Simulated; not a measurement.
**Two structures, one formula**

The two ends of one reaction step of C$_{2}$H$_{7}$FZn, closed shell (PBE0-D4/def2-TZVP).

A:

Zn1  (-1.190, 0.226, -0.931)
C2  (1.492, 1.062, 0.672)
C3  (-1.277, -1.587, -0.325)
H4  (0.982, 1.779, 0.026)
F5  (-1.144, 1.886, -1.510)
H6  (0.835, 0.757, 1.487)
H7  (2.381, 1.532, 1.091)
H8  (1.793, 0.185, 0.098)
H9  (-2.194, -2.068, -0.671)
H10  (-0.423, -2.152, -0.704)
H11  (-1.257, -1.620, 0.766)
(Å)

B:

```
11
angstrom
Zn 0.0241 -0.4366 0.0950
C 1.4113 0.8319 0.6578
C -1.2798 -1.7782 -0.4059
H 0.0402 2.0610 -0.3593
F -0.7293 2.2667 -0.8394
H 1.0573 1.6022 1.3522
H 1.9334 1.3213 -0.1721
H 2.1757 0.2685 1.2010
H -2.2682 -1.3255 -0.5158
H -1.0154 -2.2428 -1.3592
H -1.3492 -2.5684 0.3458
```

Computed with an electronic-structure code (basis: def2-TZVPP); correlated methods freeze the cores. The 3s and 3p shells of Cu and Zn are frozen; filled d shells are correlated. B3LYP uses VWN-RPA correlation.

Q: Which structure is lower at CCSD(T), and by how much? (An estimate is asked for; the value comes from the calculation.)

A: By the calculation: A, by 99.3 kJ/mol (electronic energy, against the other). By their contacts, A is a complex of CH₃FZn ([CH3][Zn][F]) + CH₄ and B is a complex of C₂H₆Zn ([CH3][Zn][CH3]) + HF.

All methods give the same order:

| method | E(B) − E(A) (kJ/mol) |
| --- | --- |
| SPW92 | 80.5 |
| PBE-D4 | 96.6 |
| BLYP-D4 | 110.4 |
| r2SCAN-D4 | 106.1 |
| B97M-V | 114.6 |
| PBE0-D4 | 96.8 |
| B3LYP-D4 | 109.4 |
| r2SCAN0-D4 | 103.5 |
| BHLYP-D4 | 113.6 |
| CAM-B3LYP-D4 | 110.1 |
| wB97X-V | 107.7 |
| wB97M-V | 100.9 |
| B2PLYP | 107.8 |
| PBE-QIDH | 97.8 |
| RPA on PBE | 101.3 |
| HF | 130.8 |
| MP2 | 95.3 |
| CCSD | 103.4 |
| CCSD(T) | 99.3 |

No T1 diagnostic of these runs exceeds 0.015.

Labels in which every atom is bracketed show which atoms are joined, not bond orders.

For scale, one of the runs: CCSD(T)/def2-TZVPP, 255 basis functions, launched by `dft run in.yaml --threads 8 --pin off --events-out ev --progress --plain --max-ram 19148MiB`. Time: 110 s of wall clock on 8 CPU threads of an Arm Neoverse V2; the host was shared. Peak host memory: 5.9 GiB.
